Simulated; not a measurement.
Computed with an electronic-structure code on PBE0-D4/def2-TZVP structures; ΔE is electronic, products minus reactants. CBS: MP2 limit from def2 TZ/QZ plus the TZ coupled-cluster correction, frozen cores. DFT in def2-TZVPP. B3LYP here is the variant with VWN-RPA as its local correlation; programs differ in this. One conformer a species, not always the lowest.

Consider the formal exchange of groups at a B–Si bond: `CB[SiH2][SiH2][AlH2]` + `BS[SiH3]` → `BS[SiH2]BC` + `[AlH2][SiH2][SiH3]`.

CCSD(T)/CBS gives +1.6 kcal/mol.

**Question.** Another level gave +1.9 kcal/mol. Which?
A. HF/def2-TZVPP
B. B2PLYP/def2-TZVPP
C. B3LYP/def2-TZVPP
D. PBE0-D4/def2-TZVPP

**Answer.** D. PBE0-D4 1.9, B3LYP -1.0, B2PLYP 0.1, HF/def2-TZVPP -2.3 kcal/mol.

Largest T1 diagnostic among the species: 0.014.

The D4 term adds +1.7 kcal/mol with B3LYP and +0.9 kcal/mol with PBE0; it sums over pairs of atoms, weighted by their polarisabilities, and B3LYP, whose exchange is more repulsive, gets the larger term. In def2-TZVPP, CCSD(T) changes the Hartree–Fock value by +3.7 kcal/mol (the triples alone add +0.6 kcal/mol) and MP2 changes it by +3.9 kcal/mol.

CCSD(T)/CBS has its own doubt, a few kJ/mol and more with outer-core shells, so smaller differences from it don't rank the levels.

Wall-clock times of runs on species here (8 to 15 atoms): PBE0-D4/def2-TZVPP single point (4 runs), 2.4 to 6.5 s each; CCSD(T)/def2-TZVPP single point (4 runs), 26 s to 20 min each. They ran on 2 to 4 threads of various Arm Neoverse and Intel Xeon processors. The hosts were shared with other jobs. The program was a development build.
